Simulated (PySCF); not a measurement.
One molecule, a ladder of functionals, a line

Molecule: SMILES Br[SiH2]OC1CC1, C₃H₇BrOSi.

Structure with atom numbers: `[Br:1][SiH2:2][O:3][CH:4]1[CH2:5][CH2:6]1` (H(Xn): hydrogen on atom n). Ha(C5), Ha(C6) are cis to O3 on the ring; Hb(C5), Hb(C6) are trans to O3 on the ring.

GIAO shieldings (ppm, equivalent atoms averaged) in PySCF 2.14.0 with density-fitted response routines on the PBE0-D3(BJ)/def2-SVP geometry, basis pcSseg-1, gas phase, non-relativistic:

| functional | exact exchange (%) | σ(Br1) | σ(Si2) | σ(O3) | σ(C4) |
| --- | --- | --- | --- | --- | --- |
| BLYP | 0 | 2549.5 | 330.1 | 252.3 | 123.9 |
| BP86 | 0 | 2567.6 | 335.5 | 258.3 | 128.3 |
| PBE | 0 | 2568.7 | 336.4 | 257.4 | 128.8 |
| B3LYP | 20 | 2599.6 | 344.3 | 267.1 | 130.2 |
| PBE0 | 25 | 2629.5 | 354.5 | 274.8 | 136.0 |
| mPW1PW91 | 25 | 2628.6 | 353.5 | 274.8 | 135.1 |
| HF | 100 | 2757.3 | 408.2 | 309.3 | 151.7 |

(1) Fit each shielding as a line in the percentage of exact exchange.

(2) What does the line predict for BHandHLYP (50 %), and what does the run give?

Answers

(1) σ(Br1) = 2566.9 + 1.96 x (rms 10.2 ppm); σ(Si2) = 333.7 + 0.74 x (rms 2.6 ppm); σ(O3) = 257.6 + 0.53 x (rms 3.0 ppm); σ(C4) = 127.4 + 0.25 x (rms 2.0 ppm). The functionals also differ in their semilocal parts, which the line can't hold; Hartree–Fock has no correlation at all.

(2) σ(Br1): 2664.9 predicted, 2663.1 computed; σ(Si2): 370.7 predicted, 366.9 computed; σ(O3): 284.1 predicted, 284.8 computed; σ(C4): 139.9 predicted, 138.6 computed ppm.

Time and hardware: 8 timed runs behind this (inputs of 13 atoms) took 12 to 30 s of wall time each (median 27 s), on one thread of Arm Neoverse N1 or Arm Neoverse V1 (where recorded). Among them: HF/pcSseg-1 NMR shielding, 12 s; PBE0/pcSseg-1 NMR shielding, 14 s; BLYP/pcSseg-1 NMR shielding, 27 s; PBE/pcSseg-1 NMR shielding, 27 s; mPW1PW91/pcSseg-1 NMR shielding, 29 s; B3LYP/pcSseg-1 NMR shielding, 30 s. This isn't a like-for-like benchmark. Some hosts were shared, so the times are rough.
